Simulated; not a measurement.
Calculated with an electronic-structure code (gas phase, PBE0-D4/def2-TZVP geometries, no zero-point term in ΔE). CCSD(T)/CBS adds triple-zeta CCSD(T) − MP2 to the extrapolated MP2 energy (def2 sets, frozen cores). Functionals use def2-TZVPP. B3LYP here is the variant with VWN-RPA as its local correlation; programs differ in this. For Ge outer-core shells are correlated without core-valence functions, which leaves a few kJ/mol of doubt a bond. Scalar relativity is left out up to krypton. One conformer a species, not always the lowest.

`O[SiH](O)/C=C\[SiH2]Cl` + `[NH2][GeH3]` → `Cl[SiH2][NH][GeH3]` + `C=C[SiH](O)O`  (ligand exchange at the Si–C bond)

Problem. Is it downhill or uphill in electronic energy at CCSD(T)/CBS, and by how much? (Estimate.)

Solution. The calculation gave: Downhill: ΔE = -75.1 kJ/mol.

Problem. What do these levels give: PBE-D4, r2SCAN-D4, PBE0-D4, ωB97X-V, B3LYP, HF/def2-TZVPP, SCS-MP2/def2-TZVPP, CCSD/def2-TZVPP, HF/def2-QZVPP, MP2/def2-QZVPP, SCS-MP2/def2-QZVPP, MP2/CBS(def2)? (An estimate is asked.)

Solution. The calculation gave: PBE-D4 -63.1, r2SCAN-D4 -70.5, PBE0-D4 -67.4, ωB97X-V -72.4, B3LYP -76.9, HF/def2-TZVPP -90.8, SCS-MP2/def2-TZVPP -78.3, CCSD/def2-TZVPP -77.5, HF/def2-QZVPP -92.2, MP2/def2-QZVPP -76.7, SCS-MP2/def2-QZVPP -79.0, MP2/CBS(def2) -76.3 kJ/mol.

Largest T1 diagnostic among the species: 0.012.

From PBE to PBE0 (25 % exact exchange), in def2-TZVPP and without D4, ΔE moves by −4.0 kJ/mol. The D4 term adds +4.7 kJ/mol with B3LYP and +2.6 kJ/mol with PBE0; it sums over pairs of atoms, weighted by their polarisabilities, and B3LYP, whose exchange is more repulsive, gets the larger term.

Wall times of runs on species here (7 to 14 atoms): PBE-D4/def2-TZVPP single point (4 runs), 1.2 to 3.8 s each on 2 to 4 threads, plus one NVIDIA H100 GPU for one of the runs; PBE0-D4/def2-TZVP vibrational analysis (3 runs), 38 s to 2.3 min each on 2 to 4 threads. They ran on various AMD EPYC and Arm Neoverse processors (where recorded). Some hosts and some GPUs were shared, and the program was a development build.
